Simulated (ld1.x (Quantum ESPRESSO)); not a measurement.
Pseudopotential generation for technetium: PAW, PBEsol, non-relativistic.

Tc (Z = 43), PAW, made with ld1.x (Quantum ESPRESSO) 7.5 (PBEsol, non-relativistic). Core [Ar] 3d10, reference 4s2 4p6 4d5 5s1.5 5p0 (charge +0.5). Waves: 4s (bound): rcut 1.50, rcutus 1.70 bohr; 5s (bound): rcut 1.50, rcutus 1.70 bohr; 4p (bound): rcut 1.55, rcutus 1.75 bohr; 5p (bound, empty): rcut 1.55, rcutus 1.75 bohr; 4d (bound): rcut 1.80, rcutus 1.95 bohr; 4d channel at 0.05 Ry: rcut 1.80, rcutus 1.95 bohr. Local part: all-electron potential smoothed inside 1.45 bohr (lloc = -2). Core correction: a·sin(br)/r model core inside 1.55 bohr. Augmentation charge: BESSEL, radius 1.40 bohr.

All-electron outer shells of the reference configuration (PBEsol, non-relativistic, ld1.x):

```
shell  level (eV)  outermost node (bohr)  outermost maximum (bohr)
   3d     -257.42                      –                      0.31
   4s      -72.93                   0.51                      0.98
   4p      -48.20                   0.51                      1.03
   4d      -10.74                   0.50                      1.25
   5s       -7.82                   1.31                      2.76
   5p       -4.01                   1.46                      3.45
```

Q: Is the overlap operator S = 1 + Σ q|β⟩⟨β| positive definite (Bessel basis up to 400 Ry)?

A: No: its lowest eigenvalue is -2.258, in the p channel, so the generalised eigenproblem breaks down once the basis is large enough.

Q: Tests: 4s2 4p6 4d5 5s2 5p0; 4s2 4p6 4d5 5s1 5p0; 4s2 4p6 4d5 5s0 5p0; 4s2 4p6 4d5 5s1 5p1; 4s2 4p6 4d5.5 5s1.5 5p0; 4s2 4p6 4d5 5s0 5p1; 4s2 4p6 4d6 5s0 5p0. Which has the largest error in its energy relative to the reference configuration, and how large is it?

A: 4s2 4p6 4d6 5s0 5p0, with +5.6 meV (all-electron minus pseudo) on +1.93 eV.

The ghost test of this file was not conclusive. Its overlap operator is not positive definite in a basis up to 400 Ry (lowest eigenvalue s -0.42, p -2.26), so the file is unfit for use: the generalised eigenproblem breaks down once the basis is large enough, and its test numbers describe a broken file.

The run behind this took 5.5 s on one thread (processor not recorded).
